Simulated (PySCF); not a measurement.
## J couplings in Co(CHO)(CO)4

Geometry (Å), atoms numbered from 1 in this order:
```xyz
12

Co   -0.0237   -0.0451   -0.2956
C     0.2244    0.2152    1.6625
O    -0.3224   -0.4032    2.5220
H     0.9473    1.0320    1.9276
C    -0.2314   -0.2033   -2.0817
O    -0.3653   -0.2994   -3.2066
C     1.7474   -0.2625   -0.3194
O     2.8792   -0.4031   -0.3169
C    -0.7768    1.5665   -0.1911
O    -1.2607    2.5967   -0.1149
C    -1.0348   -1.4849    0.1021
O    -1.6677   -2.3916    0.3630
```

Couplings: PBE/pcJ-1 (pcSseg-1 on Co) (without the spin–dipole term) in PySCF, geometry PBE0-D3(BJ)/def2-SVP; gas phase, one conformer, non-relativistic. Couplings are averaged over pairs made equivalent by symmetry, fast rotation or ring inversion, so a value needn't be that of the named pair in this geometry, while other rotamers aren't included; one pair stands for each set, and the list holds those of at least 0.8 Hz over up to four bonds, among pairs with at least one H atom (others weren't computed).

Isotopes: 13C, 1H, 17O. Couplings to quadrupolar nuclei such as 17O and 33S are rarely resolved in practice.

| pair | bonds | J (Hz) |
| --- | --- | --- |
| C2, H4 | 1 | 191.4 |
| O3, H4 | 2 | ? |
| H4, C5 | 3 | ? |
| H4, O6 | 4 | -1.1 |

Problem. Estimate the withheld couplings, with signs.

Solution. 
- 2J(O3,H4) = -1.5 Hz (angle at C2 120°)
- 3J(H4,C5) = 17.0 Hz (mean over equivalent pairs that range from 3.1 to 25.6 Hz in this conformer)

Timing: the PBE/pcJ-1 Co:pcSseg-1 indirect spin-spin coupling run behind this (12 atoms in its input) needed 3.5 min of wall time on one thread of Arm Neoverse V1, with a peak memory of 1.3 GiB. The host was shared with other jobs, which can slow a run.
